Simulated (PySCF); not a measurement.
This PySCF input asks for the NMR shieldings of SMILES B[C@H]1C/C=C\[Se]CCC1, C7H13BSe; the geometry comes from GFN2-xTB.

```python
import basis_set_exchange as bse
import numpy as np
from pyscf import gto, dft
from pyscf.prop import nmr

atoms = """
B    -2.147410   -1.508230    0.610366
C    -0.948000   -0.970413   -0.258083
C    -1.181757    0.433772   -0.854499
C    -1.129791    1.483455    0.199590
C    -0.104714    2.298058    0.396256
Se    1.494831    2.278765   -0.673065
C     2.324946    0.586795   -0.048249
C     1.633322   -0.712561   -0.437772
C     0.420042   -1.069774    0.437390
H    -3.242749   -1.185898    0.360618
H    -1.953441   -2.269188    1.475720
H    -0.923935   -1.661466   -1.116925
H    -2.160584    0.452620   -1.337382
H    -0.421096    0.659199   -1.606771
H    -1.987125    1.539437    0.860773
H    -0.108038    3.058654    1.164949
H     3.322438    0.633929   -0.491920
H     2.422055    0.671338    1.035606
H     2.383272   -1.503071   -0.339278
H     1.351687   -0.678087   -1.491965
H     0.411461   -0.423760    1.317703
H     0.534174   -2.094189    0.796088
"""
names = dict.fromkeys(["B", "C", "Se", "H"], "pcSseg-1")
basis = {el: gto.basis.parse(bse.get_basis(n, elements=[el], fmt="nwchem")) for el, n in names.items()}
mol = gto.M(atom=atoms, basis=basis, charge=0, verbose=0)
mf = dft.RKS(mol, xc="PBE0")
mf.grids.level = 2
mf.grids.alignment = dft.numint.BLKSIZE   # the property module wants whole blocks of grid points
mf.conv_tol = 1e-9
mf.kernel()

calc = nmr.RKS(mf)   # GIAO
C = mf.mo_coeff
Co = C[:, mf.mo_occ > 0]
resp = mf.gen_response(singlet=True, hermi=2)
def vind(x):   # induced exchange potential for any number of trial vectors
    d = np.einsum("pi,xij,qj->xpq", C, 2 * x.reshape(-1, C.shape[1], Co.shape[1]), Co, optimize=True)
    return np.einsum("xpq,pi,qj->xij", resp(d - d.transpose(0, 2, 1)), C, Co, optimize=True).ravel()
mo1, _ = nmr.rhf.solve_mo1(calc, with_cphf=vind)
sigma = calc.kernel(mo1)
for i, s in enumerate(sigma):   # ppm
    print("%2d %-2s %9.2f" % (i, mol.atom_pure_symbol(i), np.trace(s) / 3))
```

Problem. What does it print?

Solution. 
```
 0 B       5.05
 1 C     135.85
 2 C     148.47
 3 C      32.02
 4 C      51.86
 5 Se   1597.51
 6 C     144.15
 7 C     150.70
 8 C     154.03
 9 H      23.38
10 H      23.75
11 H      30.54
12 H      28.74
13 H      27.75
14 H      25.28
15 H      24.79
16 H      29.24
17 H      28.95
18 H      29.23
19 H      29.96
20 H      30.08
21 H      29.36
```

These numbers come from an equivalent density-fitted implementation of the same equations, which agrees with the script to about 0.01 ppm for H and up to a few tenths of a ppm for heavy atoms, so last digits may differ.

Relativistic effects, spin–orbit coupling among them, are left out; they matter for Se and for the light atoms bonded to it.

Size and cost of the density-fitted run: 242 basis functions, 2.6 min wall time on 1 thread of an Arm Neoverse N1, shared host; peak memory 1.1 GiB.
